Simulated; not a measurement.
Species: Cm7+. Configuration: [Hg] 5f5 6p4 (the NIST ground configuration). Calculated with a radial shooting solver on a logarithmic mesh with Libxc functionals: Dirac Kohn-Sham, LDA (Slater exchange, Perdew-Wang correlation), spin-unpolarised, spherical densities, finite nucleus; open shells are shared between the two j in proportion to 2j + 1; Fermi nuclear charge, rms radius 5.8153 fm.

Normalised radial functions P(r) = r R(r) (large component), r in bohr:

| r | 5d5/2 | 5f5/2 |
|---|---|---|
| 0.0006021 | 0.0000 | 0.0000 |
| 0.0009274 | 0.0000 | 0.0000 |
| 0.00144 | 0.0001 | 0.0000 |
| 0.002218 | 0.0002 | 0.0000 |
| 0.003417 | 0.0006 | 0.0000 |
| 0.005305 | 0.0021 | 0.0000 |
| 0.008171 | 0.0068 | 0.0001 |
| 0.01259 | 0.0209 | 0.0005 |
| 0.01954 | 0.0607 | 0.0022 |
| 0.0301 | 0.1541 | 0.0092 |
| 0.04637 | 0.3261 | 0.0344 |
| 0.072 | 0.5091 | 0.1124 |
| 0.1109 | 0.4027 | 0.2840 |
| 0.1708 | -0.2363 | 0.5066 |
| 0.2652 | -0.7406 | 0.4950 |
| 0.4086 | 0.0347 | -0.0538 |
| 0.6293 | 1.1918 | -0.8193 |
| 0.9771 | 1.0363 | -1.0419 |
| 1.505 | 0.3066 | -0.6379 |
| 2.318 | 0.0272 | -0.1853 |
| 3.6 | 0.0004 | -0.0167 |

5d5/2: eigenvalue -206.91 eV, 2 radial nodes at r = 0.150, 0.404 bohr, <r> = 0.808 bohr, 90 % of the charge inside 1.17 bohr. 5f5/2: eigenvalue -94.668 eV, 1 radial node at r = 0.396 bohr, <r> = 1.06 bohr, 90 % of the charge inside 1.62 bohr.

The calculation behind this took 0.11 s on one thread (processor not recorded).
